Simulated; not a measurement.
Reactions of F2H6N2OSi2 (`N[SiH](F)O[SiH](N)F`).

Calculated with an electronic-structure code (gas phase, PBE0-D4/def2-TZVP geometries, no zero-point term in ΔE). CCSD(T)/CBS adds triple-zeta CCSD(T) − MP2 to the extrapolated MP2 energy (def2 sets, frozen cores). This one scheme is used for every species. Elements past krypton have def2 core potentials. For Se, Sn, Te outer-core shells are correlated without core-valence functions, which leaves a few kJ/mol of doubt a bond. Scalar relativity is left out up to krypton. Each species was taken in one conformer, which may not be the lowest.

Q: Order these by ΔE at CCSD(T)/CBS, lowest first. (An estimate is asked.)
A. `N[Si@@H](F)O[Si@@H](N)F` + `N[SiH2]C[SiH](N)F` → `N[Si@H](F)C[Si@@H](N)F` + `N[SiH2]O[SiH](N)F`
B. `N[Si@@H](F)O[Si@@H](N)F` + `N=CO` → `N[SiH](F)/N=C/O` + `N[SiH](O)F`
C. `N[Si@@H](F)O[Si@@H](N)F` + `C[SeH]` → `N[SiH](F)[SeH]` + `CO[SiH](N)F`
D. `N[Si@@H](F)O[Si@@H](N)F` + `[OH][SnH3]` → `N[SiH](F)[O][SnH3]` + `N[SiH](O)F`
E. `N[Si@@H](F)O[Si@@H](N)F` + `C[Te]C` → `C[Te][SiH](N)F` + `CO[SiH](N)F`
F. `N[Si@@H](F)O[Si@@H](N)F` + `COC` → 2 `CO[SiH](N)F`

A: D (-0.11 eV), A (0.00 eV), F (+0.36 eV), B (+0.67 eV), C (+1.26 eV), E (+1.53 eV).

Largest T1 diagnostic: 0.014, for `N=CO`.

Wall times of runs on species here: PBE0-D4/def2-TZVP vibrational analysis (8 runs), 21 s to 3.5 min each. They ran on 2 to 4 threads of various AMD EPYC and Arm Neoverse processors (where recorded). Some shared hosts; development build.
